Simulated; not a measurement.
Reactions of `[SiH3][AlH][CH2]CCl`.

Isolated molecules relaxed with PBE0-D4/def2-TZVP; ΔE leaves out vibrations. CBS: MP2 limit from def2 TZ/QZ plus the TZ coupled-cluster correction, frozen cores. This one scheme is used for every species, atoms too. Functionals use def2-TZVPP. Open shells (•) are unrestricted, without spin–orbit coupling. Spin–orbit coupling would lower the free atoms: a little for Al, C, Cl, Si. One conformer a species, not always the lowest.

```json
{"reaction": "`[SiH3][AlH][CH2]CCl` + NH₃ → `[NH2][AlH][SiH3]` + `CCCl`", "ωB97X-V (kJ/mol)": "-111", "CCSD/CBS(def2) (kJ/mol)": "-111", "CCSD(T)/CBS(def2) (kJ/mol)": "-109"}
{"reaction": "`[SiH3][AlH][CH2]CCl` + PH₃ → `[SiH3][AlH][PH2]` + `CCCl`", "ωB97X-V (kJ/mol)": "-60", "CCSD/CBS(def2) (kJ/mol)": "-62", "CCSD(T)/CBS(def2) (kJ/mol)": "-62"}
{"reaction": "`[SiH3][AlH][CH2]CCl` + H–F → `[F][AlH][CH2]CCl` + SiH₄", "ωB97X-V (kJ/mol)": "-191", "CCSD/CBS(def2) (kJ/mol)": "-190", "CCSD(T)/CBS(def2) (kJ/mol)": "-187"}
{"reaction": "`[SiH3][AlH][CH2]CCl` → Al• + 2 C• + Cl• + 8 H• + Si•", "ωB97X-V (kJ/mol)": "4218", "CCSD/CBS(def2) (kJ/mol)": "4148", "CCSD(T)/CBS(def2) (kJ/mol)": "4198"}
{"reaction": "`[SiH3][AlH][CH2]CCl` + `OCF` → `FCOCCCl` + `[AlH2][SiH3]`", "ωB97X-V (kJ/mol)": "63", "CCSD/CBS(def2) (kJ/mol)": "71", "CCSD(T)/CBS(def2) (kJ/mol)": "73"}
```

Largest T1 diagnostic: 0.018, for Al•.

Wall times of runs on species here (2 to 13 atoms): PBE0-D4/def2-TZVPP single point (12 runs), 0.15 to 4.9 s each; PBE0-D4/def2-TZVP vibrational analysis (11 runs), 1.2 s to 2.7 min each. They ran on 2 to 4 threads of various AMD EPYC, Arm Neoverse and Intel Xeon processors (where recorded). Some hosts were shared with other jobs. The program was a development build.
